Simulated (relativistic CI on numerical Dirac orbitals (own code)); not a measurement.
Radial Dirac CI calculation of B I.

Command:

```sh
python run_levels.py task.json out
```

Input:

```
atom B  Z=5  charge=0  electrons=5
nucleus A=11  rms_radius_fm=2.4060
hamiltonian dirac-coulomb  breit=on  qed=on  c_scale=1
orbitals kli  potential=per-configuration
slater_scale 2
correlation none
mixing on
grid step=0.0125 r_max=62.6
scf mixing=0.4 start=green max_iterations=89 tolerance=2e-08 node_fill=0.05
configurations
  [He] 2s2 2p
end
```

Output:

```
SCF 1: [He] 2s2 2p
 iter      energy (Ha)   residual   last orbital (Ha)
    1       -24.523724   1.24e-01     -0.25912
    2       -24.531967   5.97e-02     -0.27279
    3       -24.534962   5.52e-03     -0.29631
    4       -24.535101   1.93e-03     -0.30371
    5       -24.535100   3.64e-04     -0.30401
    6       -24.535097   1.51e-05     -0.30393
    7       -24.535097   2.89e-06     -0.30392
    8       -24.535097   5.75e-08     -0.30392
    9       -24.535097   7.86e-09     -0.30392
orbital energies (Ha): 1s -6.9207  2s -0.5205  2p1/2 -0.3040  2p3/2 -0.3039
configuration averages (Ha): Dirac-Coulomb, Breit, QED
  2p                             -24.535097    0.001490    0.000839
levels: no., configuration, term, J, E (cm-1), weight
   1 2p                     2P*  1/2              0.0  1.00
   2 2p                     2P*  3/2             14.6  1.00
lowest total energy -24.532812 Ha
end: converged
```

Against the reference input this run has: Slater scale 2. The reference run ends at -24.532812 Ha with Breit and QED terms. The iteration limit was 89 against 150. The change (Slater scale 2) leaves the energy and the levels as they were.

With so few configurations and no correlation, terms lie too far apart (by 10 to 50 % or more near neutrality), their order can be wrong, and levels of other configurations are missing.

Run time about 0.046 s of CPU on one thread of Neoverse-V1 (shared host).
